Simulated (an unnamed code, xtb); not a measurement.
One start, two levels: C4H9N, drawn as [CH][C@@H](N)CC.

```xyz
14

C     -0.2512     1.4297    -0.9348
C      0.8594    -2.0491     0.3617
N     -0.6564    -0.4753     1.4567
C     -0.0896    -0.8696     0.1652
C      0.6748     0.3016    -0.4803
H      0.3376     2.1871    -1.4941
H     -1.0451     1.0357    -1.6043
H     -0.7171     1.9324    -0.0621
H      1.6828    -1.7832     1.0591
H     -1.0826    -1.3205     1.9031
H     -1.4551     0.1763     1.2834
H     -0.9039    -1.2044    -0.5159
H      1.4220     0.7084     0.2360
H      1.2245    -0.0691    -1.3736
```
Charge 0, spin multiplicity 1.

With GFN2-xTB (xtb) the first stationary point (minimum) lies 90.0 kcal/mol below the start; it rearranges (lost C5–H14; formed C2–C5, C2–H14), SMILES C[C@@H]1C[C@H]1N; point group C1.

Problem. What does PBE0-D3(BJ)/def2-TZVP, restricted as run in the unnamed code give from the same start?

Solution. The same connectivity: the first stationary point (minimum) lies 88.4 kcal/mol below the start; it rearranges (lost C5–H13; formed C2–C5, C2–H13), SMILES C[C@H]1C[C@H]1N; point group C1.
Bond lengths (Å): C1–C5 1.501, C1–H6 1.093, C1–H7 1.094, C1–H8 1.090, C2–C4 1.498, C2–C5 1.500, C2–H9 1.084, C2–H13 1.083, N3–C4 1.432, N3–H10 1.012, N3–H11 1.012, C4–C5 1.504, C4–H12 1.090, C5–H14 1.086; angles (°): C5–C1–H6 110.9, C5–C1–H7 111.3, C5–C1–H8 110.5, H6–C1–H7 107.7, H6–C1–H8 108.5, H7–C1–H8 107.9, C4–C2–C5 60.2, C4–C2–H9 115.8, C4–C2–H13 118.8, C5–C2–H9 116.5, C5–C2–H13 119.4, H9–C2–H13 115.2, C4–N3–H10 110.9, C4–N3–H11 111.2 (the first ones only). PBE0-D3(BJ): Another start of this set ends 9.85 kcal/mol lower at this level (CC(C)=CN; C1). Bonds are judged by distance (1.2 times the sum of covalent radii, 1.32 for bridging hydrogen, 1.5 where pieces are held stiffly; atoms across a flat four-ring of two O, N, S or halogen bridges, and doubly bridged s-block atoms, are not joined).
